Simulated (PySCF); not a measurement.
C2H7Cl2NSi. Atoms are numbered in the order given.

```xyz
13

C     -2.1299     0.8062     1.2967
C     -1.3246     0.7523    -0.0138
N     -1.8047    -0.1802    -1.0301
Si     0.5010     0.3482     0.3120
Cl     1.6636     0.6532    -1.3745
Cl     0.5819    -1.6666     0.8576
H     -3.1910     1.0601     1.0874
H     -2.1130    -0.1778     1.8108
H     -1.7361     1.5662     2.0044
H     -1.2984     1.7712    -0.4668
H     -2.7765     0.0371    -1.2876
H     -1.8095    -1.1364    -0.6496
H      1.0967     1.1431     1.4334
```

Geometry: PBE-D3(BJ)/def2-SVP. The structure was generated by enumeration; whether it is a known compound was not checked. Other conformers were not sampled.

All values below come from PySCF with PBE/def2-TZVP.

Atomic charges (e):

```json
[
 {"atom": "C1", "IAO": "___", "Löwdin": "-0.33", "meta-Löwdin": "-0.36"},
 {"atom": "C2", "IAO": "___", "Löwdin": "-0.49", "meta-Löwdin": "-0.20"},
 {"atom": "N3", "IAO": "-0.57", "Löwdin": "-0.14", "meta-Löwdin": "-0.49"},
 {"atom": "Si4", "IAO": "0.91", "Löwdin": "-0.31", "meta-Löwdin": "0.79"},
 {"atom": "Cl5", "IAO": "___", "Löwdin": "0.24", "meta-Löwdin": "-0.26"},
 {"atom": "Cl6", "IAO": "___", "Löwdin": "0.21", "meta-Löwdin": "-0.29"},
 {"atom": "H7", "IAO": "0.14", "Löwdin": "0.12", "meta-Löwdin": "0.11"},
 {"atom": "H8", "IAO": "0.14", "Löwdin": "0.13", "meta-Löwdin": "0.11"},
 {"atom": "H9", "IAO": "0.14", "Löwdin": "0.13", "meta-Löwdin": "0.12"},
 {"atom": "H10", "IAO": "0.15", "Löwdin": "0.16", "meta-Löwdin": "0.12"},
 {"atom": "H11", "IAO": "___", "Löwdin": "0.15", "meta-Löwdin": "0.22"},
 {"atom": "H12", "IAO": "___", "Löwdin": "0.15", "meta-Löwdin": "0.22"},
 {"atom": "H13", "IAO": "-0.12", "Löwdin": "-0.03", "meta-Löwdin": "-0.09"}
]
```

Problem. What belongs in the gaps? (An estimate is asked for; the answer gives what the named calculation found.)

Solution. 
- C1, IAO: -0.44
- C2, IAO: -0.27
- Cl5, IAO: -0.28
- Cl6, IAO: -0.31
- H11, IAO: 0.25
- H12, IAO: 0.25

Computed Mayer and Wiberg (Löwdin basis) orders of the bonds:
```
bond     Mayer  Wiberg
-------  -----  ------
C1–C2     0.99    1.27
C2–N3     1.03    1.44
C2–Si4    0.96    1.06
Si4–Cl5   1.21    1.84
Si4–Cl6   1.13    1.77
C1–H7     0.96    0.90
C1–H8     0.95    0.90
C1–H9     0.95    0.90
C2–H10    0.91    0.80
N3–H11    0.92    0.94
N3–H12    0.92    0.94
Si4–H13   0.91    0.91
```
